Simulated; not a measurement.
Species: neutral aluminium. Configuration: [Ne] 3s2 3p1.

Method: scalar-relativistic Kohn-Sham, r2SCAN, spin-unpolarised, spherical densities, finite nucleus; meta-GGA in the generalised Kohn-Sham scheme; Fermi nuclear charge, rms radius 3.061 fm; computed with a radial shooting solver on a logarithmic mesh with Libxc functionals.

Energy parts (hartree):
| part | energy |
|---|---|
| total | -242.78168 |
| kinetic | 243.23164 |
| electron-nucleus | -580.49225 |
| Hartree | 113.01925 |
| exchange-correlation | -18.54032 |

Orbitals (lengths in bohr, moments of r in powers of bohr):
| orbital | occ. | eigenvalue (hartree) | <r> | <1/r> |
|---|---|---|---|---|
| 1s | 2 | -55.91325 | 0.1202 | 12.63 |
| 2s | 2 | -4.10841 | 0.6233 | 2.349 |
| 2p | 6 | -2.62724 | 0.6019 | 2.211 |
| 3s | 2 | -0.29311 | 2.580 | 0.5172 |
| 3p | 1 | -0.09758 | 3.393 | 0.3916 |

The highest occupied level is 3p at -2.655 eV. Summed over all electrons, <r^2> = 33.08 bohr^2, which gives a Langevin (diamagnetic) susceptibility term of -26.2 x 10^-6 cm^3/mol.

The calculation behind this needed 0.09 s of wall time on one thread (processor not recorded).
